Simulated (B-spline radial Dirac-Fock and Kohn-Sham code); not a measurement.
# Satellites and hypersatellites of the K lines of Es⁶²⁺

System: Es⁶²⁺, configuration [Kr] 4d1.

Input of the calculation (task.json; shells as n, l, electrons):

```json
{"items": [{
  "Z": 99,
  "q": 62,
  "cfg": [[1, 0, 2], [2, 0, 2], [2, 1, 6], [3, 0, 2], [3, 1, 6], [3, 2, 10], [4, 0, 2], [4, 1, 6], [4, 2, 1]],
  "A": 252,
  "rrms": 5.8505,
  "do": ["binding", "quiet", "double"]
}]}
```

Command: `python xray_run.py task.json out`

These are calculated numbers from an atomic code on a B-spline grid; the model is Dirac-Fock ΔSCF + Breit + QED. Each two-hole energy is an average over J within one jj subconfiguration, not an observable level; in light atoms, where LS coupling holds, the j-resolved values are not observed lines, and for a K spectator the Kα1 hypersatellite is nearly forbidden. No correlation.

Lines without a spectator: Kα2 (K-L2) 112539.9 eV, Kα1 (K-L3) 118032.0 eV, Kβ3 (K-M2) 131986.7 eV, Kβ1 (K-M3) 133333.2 eV. Shifts in eV with one spectator hole (a dash: not computed, or left out as unreliable):

```
spectator hole      Kα2      Kα1      Kβ3      Kβ1
        K (1s)  +1608.4  +1850.9  +2125.5  +2186.6
    L2 (2p1/2)   +239.2   +360.2        –   +600.8
    L3 (2p3/2)   +117.6   +152.9   +341.5        –
    M2 (3p1/2)        –    +66.9   +112.1   +135.6
    M3 (3p3/2)   +22.55        –    +74.5    +81.5
    M4 (3d3/2)    +6.73    +5.79        –        –
    M5 (3d5/2)    -0.13    +7.29        –        –
```
